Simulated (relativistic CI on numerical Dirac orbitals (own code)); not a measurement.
**Electric-dipole transitions in Db LXXX**

Method of calculation: Dirac-Coulomb-Breit CI, orbitals from a KLI potential per configuration, model QED (radiative potential, 1s self-energy scaled to tabulated hydrogen-like ionisation energies), unscaled Slater integrals (own radial code, finite nucleus).

Configurations in the expansion (outside the closed core [Ne]): 3s2 3p6 3d8, 3s2 3p5 3d9, 3s2 3p4 3d10, 3s 3p6 3d9, 3p6 3d10, 3s 3p5 3d10, 3s2 3p6 3d7 4s, 3s2 3p6 3d7 4p, 3s2 3p4 3d9 4s, 3s2 3p6 3d7 4d, 3s2 3p5 3d8 4s, 3s2 3p6 3d7 4f, 3s2 3p4 3d9 4p, 3s2 3p6 3d6 4s2, 3s2 3p5 3d8 4p, 3s2 3p4 3d9 4d. Levels of other configurations are missing.

```csv
λ vac (Å),Lower,Upper,A (s⁻¹),log gf,S velocity/length
2.6803,3s2 3p6 3d8 3F_4 [1],3s2 3p5 3d8 4s 3F°_4 [121],6.14e+13,-0.23,0.95
2.6947,3s2 3p6 3d8 1D_2 [2],3s2 3p5 3d8 4s 1F°_3 [119],9.92e+13,-0.12,0.95
2.6984,3s2 3p6 3d8 3F_4 [1],3s2 3p5 3d8 4s 3G°_5 [112],1.28e+14,0.19,0.95
2.7088,3s2 3p6 3d8 3F_4 [1],3s2 3p6 3d7 4p 3D°_3 [99],7.48e+13,-0.24,0.99
2.7188,3s2 3p6 3d8 3F_4 [1],3s2 3p6 3d7 4p 3F°_4 [95],1.01e+14,0.00,0.98
2.9293,3s2 3p6 3d8 3F_4 [1],3s2 3p6 3d7 4p 3G°_5 [69],6.09e+13,-0.06,0.98
4.8952,3s2 3p6 3d8 3F_3 [4],3s2 3p5 3d9 3F°_3 [21],3.17e+13,-0.10,0.91
4.9058,3s2 3p5 3d9 3F°_3 [16],3s2 3p4 3d10 1D_2 [37],1.20e+14,0.34,0.97
4.9367,3s2 3p6 3d8 1G_4 [6],3s2 3p5 3d9 3F°_3 [21],8.03e+13,0.31,0.90
5.2610,3s2 3p5 3d9 3F°_4 [10],3s 3p6 3d9 3D_3 [24],8.60e+13,0.40,0.97
12.403,3s2 3p6 3d7 4p 3F°_4 [35],3s2 3p5 3d8 4p 3D_3 [161],2.19e+13,0.55,0.91
12.651,3s2 3p6 3d8 3F_4 [1],3s2 3p5 3d9 3D°_3 [12],9.18e+12,0.19,0.78
12.906,3s2 3p6 3d7 4p 3G°_5 [36],3s2 3p5 3d8 4p 3G_5 [151],1.44e+13,0.60,0.98
12.986,3s2 3p6 3d8 1G_4 [6],3s2 3p5 3d9 3F°_3 [16],5.62e+12,0.00,0.77
13.099,3s2 3p6 3d7 4s 5F_5 [28],3s2 3p5 3d8 4s 5F°_5 [120],9.00e+12,0.41,1.00
13.144,3s2 3p6 3d7 4p 3G°_5 [36],3s2 3p6 3d7 4d 3H_6 [147],1.53e+13,0.71,1.03
14.041,3s2 3p6 3d7 4s 5F_4 [42],3s2 3p6 3d7 4p 5G°_5 [167],1.23e+13,0.60,1.04
14.057,3s2 3p6 3d7 4s 5F_5 [44],3s2 3p6 3d7 4p 5G°_6 [171],1.23e+13,0.67,1.06
14.061,3s2 3p6 3d7 4s 5F_5 [28],3s2 3p6 3d7 4p 5G°_6 [93],1.13e+13,0.64,1.05
14.092,3s2 3p6 3d7 4s 3H_6 [48],3s2 3p6 3d7 4p 3I°_7 [177],1.27e+13,0.75,1.07
```

Terms are leading LS components. Brackets give the number of a level in order of energy, since labels repeat. The list gives strong lines, with weight on those to low levels, among the lowest 200 of 1385 levels, so that lines to higher ones, which can be the strongest, are missing. Levels whose partners in the same complex of configurations lie outside the list can be far off, and so can their lines. Rates are taken at the computed energies, electric ones in the length gauge. A velocity-to-length ratio far from 1 marks an uncertain rate.

At this charge energies of transitions that change n are usually good to better than 1 %, and those within a shell (Δn = 0) to a few per cent.

LS names give the leading component of a level, which can be under half, so a name can repeat, a term be missing and a line seem to break the LS rules.

Cost: the run behind this took 0.68 s of wall time on one thread (processor not recorded).
